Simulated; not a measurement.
Gas-phase reaction in SMILES: C[Si](C)(N)N -> C[Si](N)N + [CH3] (CH3) (the C-Si bond at the site shown breaks; other sites are not compared here)
Structures are relaxed separately at B3LYP-D3(BJ)/def2-TZVP, one conformer each, not searched for the lowest.

Quantity: bond dissociation energy (electronic energy difference), in kcal/mol. Valence correlation only, unless marked. UHF or UKS for open shells. Spin-orbit coupling is left out. No relativistic terms. CBS(X,Y): correlation extrapolated as X^-3; Hartree-Fock from the larger set.

CCSD(T)/CBS(cc-pV(T+d)Z,cc-pV(Q+d)Z) gives 97.8 kcal/mol.

Another calculation gave 106.0 kcal/mol. Which level was it?
(A) wB97M-V/def2-TZVPD
(B) SVWN5/def2-TZVPD
(C) PBE/def2-TZVPD
(D) BLYP/def2-TZVPD

B, SVWN5/def2-TZVPD. The others give 89.9 (PBE), 84.7 (BLYP), 98.5 (wB97M-V) kcal/mol.
